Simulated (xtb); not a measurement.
CH2N, charge -1, singlet, from a rough starting geometry (a state made from the parent by changing its charge).

Input for xtb:
```
$ xtb mol.xyz --gfn 2 --chrg -1 --opt vtight --json

# file mol.xyz
4

C      0.02917293     0.05559876    -0.01878570
N      1.28810862    -0.30402311     0.01374520
H     -0.83731336    -0.77417759     0.00063020
H     -0.46424848     1.08973153    -0.04798656
```

### Question
Give the HOMO-LUMO gap at the level xtb with GFN2-xTB.

### Answer
3.00 eV

### Question
What is the computed total energy at the end of the optimisation (GFN2-xTB)?

### Answer
-6.153819 Ha
